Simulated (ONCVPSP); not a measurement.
## Cutoff test, Pu, ONCV

ONCVPSP 4.0.1 input, shortened (lines: element, Z, core and valence counts, functional; n l f; lmax; l rc ep ncon nbas qcut; lloc lpopt rc5 dvloc0; l nproj debl; icmod fcfact rcfact), PBE, scalar-relativistic:

```
  Pu 94.00   13    5        4      upf
    1    0    2.00
    2    0    2.00
    2    1    6.00
    3    0    2.00
    3    1    6.00
    3    2   10.00
    4    0    2.00
    4    1    6.00
    4    2   10.00
    4    3   14.00
    5    0    2.00
    5    1    6.00
    5    2   10.00
    5    3    6.00
    6    0    2.00
    6    1    6.00
    6    2    1.00
    7    0    1.00
    3
    0    2.65    0.00    3    6    4.70
    1    2.35    0.00    4    8    5.70
    2    4.00    0.00    3    7    3.30
    3    1.15    0.00    4    9   11.20
    3    5    1.15    0.00
    0    2    0.40
    1    2    1.90
    2    2    2.40
    3    0    0.30
    3    4.00    1.65
```

Task: For each optimised wave give the share of its norm inside rc, the residual kinetic energy above qcut (Ha) and the cutoffs (Ha) for errors of 10, 1, 0.1 and 0.01 mHa per electron.

Result:

```tsv
wave	norm inside rc	residual KE	10 mHa	1 mHa	0.1 mHa	0.01 mHa
6s	0.987	1.3e-06	2.5	5.8	8.0	9.4
7s	0.124	1.6e-06	2.2	6.0	8.3	9.9
6p	0.837	2.0e-06	6.0	10.6	13.1	14.9
p projector 2	0.110	1.1e-05	4.8	11.4	14.0	17.2
6d	0.613	2.7e-06	2.7	3.6	4.5	5.4
d projector 2	0.206	5.3e-04	4.4	5.6	14.9	26.6
5f	0.423	3.4e-04	47.7	57.8	122.9	277.0
```

The occupied waves need 58 Ha and 123 Ha for 1 and 0.1 mHa. Note: ghosts flagged at negative energy: s at -251.9 eV, p at -68.9 eV, d at -58.4 eV; no localised positive-energy state flagged. A true bound ghost makes a file unfit for plane-wave use. 2 of 4 tests not solved or not reliable.

The ONCVPSP run behind this took 4.5 s of wall time on one thread (processor not recorded).
